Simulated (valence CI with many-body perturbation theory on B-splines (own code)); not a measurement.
# Lv⁹²⁺: one-electron terms

Calculated by configuration interaction combined with many-body perturbation theory (CI+MBPT): six valence electrons over a frozen Dirac-Fock core [Ar], radial functions for each j: 7 s, 7 p, 8 d, 6 f, 4 g, 1 h, with the one-electron correlation potential Σ1 (screened to all orders), the two-electron term Σ2, the three-electron term Σ3, Breit, model QED; selected single and double excitations, second order for the rest, scaled by the run's own slope (own B-spline code, finite nucleus).

No measured spectrum was set against this ion. As an estimate, large intervals hold to a few tenths of a per cent, small ones and those within an open d or f shell to about a per cent. The list stops below the first excitations out of the core. Only levels of the ground parity were solved; by the run's estimate the other parity begins above the list, which can be wrong where configurations are misplaced. The start configuration was taken from a lighter ion of the sequence.

These are the spectroscopic orbitals of the CI (the correlating ones are not listed), shaped by the core and the other valence electrons. h is the expectation value of the core's Dirac-Fock operator, without the valence repulsion; Σ1 is computed up to l = 3 at one energy for each symmetry, that of its lowest orbital but kept below the first core excitation, so for empty shells it is not the orbital's own correlation shift; Breit and QED include the response of the core, and the two lowest orbitals of each symmetry also the frequency dependence of Breit exchange, which makes a step in that column.

```
Orbital  h (hartree)  Σ1 (cm⁻¹)  Breit (cm⁻¹)  QED (cm⁻¹)  ⟨r⟩ (bohr)
  4s1/2      -391.08     -11148        108469       76932      0.1923
  5s1/2       -237.5      -4056         50222       37177      0.3179
  6s1/2      -159.24      -1995         26765       20495      0.4763
  4p1/2      -384.83     -13325        170901       21298      0.1857
  5p1/2      -234.43      -4955         81133       10340      0.3125
  6p1/2      -157.53      -2481         42561        5717      0.4722
  4p3/2      -333.26      -9324         62430       20211      0.2174
  5p3/2       -209.3      -3785         31618       10385      0.3520
  6p3/2      -143.45      -1957         21891        5938      0.5200
  3d3/2       -593.7     -25694        167900       -5103     0.09444
  4d3/2      -325.17     -12753         63891        -414      0.2011
  5d3/2      -205.33      -5155         31947        30.6      0.3391
  3d5/2      -570.77     -16519         89598        4280      0.1004
  4d5/2      -315.91     -10691         35513        2864      0.2084
  5d5/2      -200.65      -4177         17925        1627      0.3480
  4f5/2      -309.26     -28694         13739       -2457      0.1819
  5f5/2      -197.55     -11138          6277       -1171      0.3234
  4f7/2      -305.63     -18081          4178        -401      0.1854
  5f7/2      -195.63      -7118          2205        -125      0.3275
  5g7/2      -193.87                     1243        -436      0.2895
  5g9/2      -192.87                      191         103      0.2919
```

Among the shells of the start configuration 3d6, Σ1 is largest in size for 3d3/2, where it is 0.020 % of h.

Lowest root of each symmetry, sizes in configuration state functions:

```csv
J,Parity,Roots,Reference,Variational,Second order,Change by selected CI (cm⁻¹),Change by second order (cm⁻¹)
0,even,2,26,13030,47123,-49155,-7
2,even,2,86,29701,156254,-43207,-108
4,even,2,77,29362,187737,-40922,-177
```

Cost: the calculation behind this took 1.7 min of wall time on one thread of Intel Xeon at 2.3 GHz. The host was shared with other jobs, which can slow a run.
